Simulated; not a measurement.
The numbers below are computed, except where a source is named.
Es III, configuration [Hg] 5f11 6p4 6f2 (not the ground configuration). Level of theory: scalar-relativistic Kohn-Sham, PBE, spin-polarised, spherical densities, finite nucleus; open shells are filled with parallel spins first (spin-orbit coupling, left out, can overturn this in heavy ions); Fermi nuclear charge, rms radius 5.85 fm (estimated from 0.836 A^(1/3) + 0.57 fm) (a radial shooting solver on a logarithmic mesh with Libxc functionals).

Normalised radial functions P(r) = r R(r), r in bohr:

r            6s up
0.0005075   0.0578
0.0007045   0.0710
0.0009779   0.0862
0.001358    0.1030
0.001885    0.1204
0.002616    0.1362
0.003632    0.1467
0.005041    0.1460
0.006998    0.1261
0.009715    0.0783
0.01349    -0.0021
0.01872    -0.1057
0.02599    -0.1966
0.03608    -0.2083
0.05008    -0.0777
0.06952     0.1632
0.09651     0.3051
0.134       0.0976
0.186      -0.3244
0.2582     -0.3384
0.3584      0.2652
0.4975      0.5929
0.6907     -0.0664
0.9588     -0.9278
1.331      -1.0161
1.848      -0.5346
2.565      -0.1426
3.561      -0.0171
4.943      -0.0008
6.861      0.0000
9.525      0.0000
13.22      0.0000

6s up: eigenvalue -88.441 eV, 5 radial nodes at r = 0.0134, 0.0561, 0.145, 0.316, 0.675 bohr, <r> = 1.26 bohr, 90 % of the charge inside 1.79 bohr.

Timing: the calculation behind this took 0.45 s on one thread (processor not recorded).
